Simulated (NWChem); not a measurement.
# CH₈AlP; SMILES of its parts P.[CH3][AlH2]

```xyz
11

Al    -0.8190     0.8281    -0.1018
H     -1.7776     0.7943     1.1869
H     -1.4947     0.5119    -1.5246
C      0.8377     1.9035    -0.0406
H      0.5866     2.9703    -0.1778
H      1.5506     1.6449    -0.8411
H      1.3658     1.8286     0.9246
P      0.0870    -1.5388     0.2393
H      0.7799    -1.8716     1.4319
H      1.0033    -2.0920    -0.6922
H     -0.8621    -2.5920     0.2486
```
Atoms are numbered in this order, from 1.

Results from NWChem. Pople sets run with spherical d functions. STO-3G and 3-21G are far too small for this property and stand as cheap habits. Geometry: optimised at PBE0/def2-SVP. GIAO values for the isolated, static molecule; σ is the absolute isotropic shielding, δ = σ(reference) − σ with the isolated reference molecule computed at the same levels (13C: tetramethylsilane, 1H: tetramethylsilane, 31P: phosphine).

Problem. Order these runs by computing time, cheapest first, and give rough ratios: Hartree-Fock/STO-3G; B3LYP/6-311G**; Hartree-Fock/6-31G*.

Solution. Hartree-Fock/STO-3G (1), Hartree-Fock/6-31G* (6), B3LYP/6-311G** (20). Ratios are rough, from one shared machine; the cheapest took about 2.7 core-seconds (a rough figure). What differs between the cheapest and the dearest: σ Al1 (ppm) 484.0 → 420.8; δ H2 (ppm) 1.19 → 4.36; δ C4 (ppm) -1.8 → -13.9; δ H5 (rotor mean) (ppm) -0.86 → -0.55.
